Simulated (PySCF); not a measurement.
# Fr⁶⁰⁺: fine-structure interval

Fr⁶⁰⁺ [Ar] 3d9 [3d3/2^4 3d5/2^5, M_J = 5/2] → Fr⁶⁰⁺ [Ar] 3d9 [3d3/2^3 3d5/2^6, M_J = 3/2], as a difference of total energies. All numbers are calculated (PySCF 2.14, the two-component X2C-1e Hamiltonian, in an even-tempered Gaussian basis (15 s from 19 bohr⁻², ratio 2.8; 13 p from 24 bohr⁻², ratio 2.8; 8 d from 24 bohr⁻², ratio 2.8; 3 f from 88 bohr⁻², ratio 3)). Correlated levels: [Ne] frozen; the 72 highest virtual spinors dropped. "Screened" scales the spin-orbit matrix elements by Boettger's factors to mimic the two-electron term; Breit and QED terms are absent.

| method | fine-structure interval (cm⁻¹) |
| --- | --- |
| GHF (screened spin-orbit) | 1197100 |
| GMP2 (screened spin-orbit) | 1196400 |
| GHF (bare spin-orbit) | 1354900 |
